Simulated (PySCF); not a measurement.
An unknown shows these calculated signals:

¹H NMR (600 MHz, computed): δ 5.14 (sept, 1H), 4.25 (s, 3H), 2.15 (s, 3H), 1.05 (d, 6H).

¹³C{¹H} NMR (computed): δ 183.5 (C), 164.4 (C), 135.4 (C), 34.3 (CH), 24.0 (CH3), 22.7 (CH3).

Method: PBE0/pcSseg-1 with gauge-including orbitals, geometry: GFN2-xTB, in PySCF 2.14 (one computed conformer, no solvent model, relativity neglected, one averaged value for each set of equivalent atoms).

δ = σ(ref) − σ, references computed at the same level: TMS for ¹H and ¹³C.

Which of these does the molecule contain: a Si–H bond, a C≡C triple bond, a (CH3)2CH unit, a non-aromatic C=C double bond, an N-methyl group, an S-methyl group?

Results:


- A Si–H bond: yes (δH 4.25 (s)).
- A C≡C triple bond: no.
- A (CH3)2CH unit: yes (δC 22.7, 34.3; δH 1.05 (d), 5.14 (sept)).
- A non-aromatic C=C double bond: yes.
- An N-methyl group: no.
- An S-methyl group: no.

The data belong to SMILES C/C(C(=O)F)=C(\[SiH3])C(C)C, C₇H₁₃FOSi; they needn't prove each group on their own.

Carbon signals by region: 2 in the far downfield region (above 160 ppm), 1 in the sp2 and nitrile region (100–160 ppm), 3 below 50 ppm. Above 160 ppm: 183.5, β carbon of a C=C–C=O unit, 164.4, carbonyl carbon.

Splittings by ¹⁹F in the carbon and heteronuclear signals aren't shown, as no couplings were computed. Shifts are as computed. Against solution values, carbons near 30 ppm lie about +3 ppm off and those near 130 ppm about +5 ppm. Of 1211 compounds with measured shifts, 218 miss one by over three times the rms of a fit or turn the order of signals round; such compounds aren't used in these exercises. No couplings were computed; multiplicities are counted from neighbouring protons, with m where these are inequivalent, close in shift, in a saturated or five-membered ring or joined by F or P, and br s for small geminal =CH2 splittings.

Run time: the PBE0/pcSseg-1 NMR shielding run behind this (23 atoms in its input) took 46 s on one thread of Arm Neoverse V2, with a peak memory of 1.1 GiB. The host was shared, so the time is rough.
